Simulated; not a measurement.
Os31+, configuration [Kr] 4d9.

Method: Dirac Kohn-Sham, LDA (Slater exchange, Perdew-Wang correlation), spin-unpolarised, spherical densities, finite nucleus; open shells are shared between the two j in proportion to 2j + 1; Fermi nuclear charge, rms radius 5.4126 fm; computed with a radial shooting solver on a logarithmic mesh with Libxc functionals.

Energy parts (eV):
part                       energy
total                  -456620.82
kinetic                 519789.79
electron-nucleus      -1090189.78
Hartree                 121506.73
exchange-correlation     -7727.57

Orbitals (lengths in bohr, moments of r in powers of bohr; <r^-3> diverges for s and p1/2; r(90%) holds 90 % of the orbital's charge):
orbital  occ.  eigenvalue (eV)  <r^-3>  r(90%)
1s1/2       2        -74822.92       -  0.0324
2s1/2       2        -13980.31       -   0.116
2p1/2       2        -13439.35       -   0.102
2p3/2       4        -11911.11   17890   0.113
3s1/2       2        -4138.974       -   0.283
3p1/2       2        -3897.803       -   0.275
3p3/2       4        -3561.146    4140   0.295
3d3/2       4        -3156.537   716.4   0.268
3d5/2       6        -3083.661   604.0   0.274
4s1/2       2        -1676.558       -   0.575
4p1/2       2        -1573.541       -   0.580
4p3/2       4        -1477.236    1206   0.613
4d3/2     3.6        -1308.371   199.8   0.617
4d5/2     5.4        -1288.459   166.9   0.627

The highest occupied level is 4d5/2 at -1288.5 eV. The electron density at the nucleus is 1.668e+06 e/bohr^3.

The run behind this needed 0.09 s of wall time on one thread (processor not recorded).
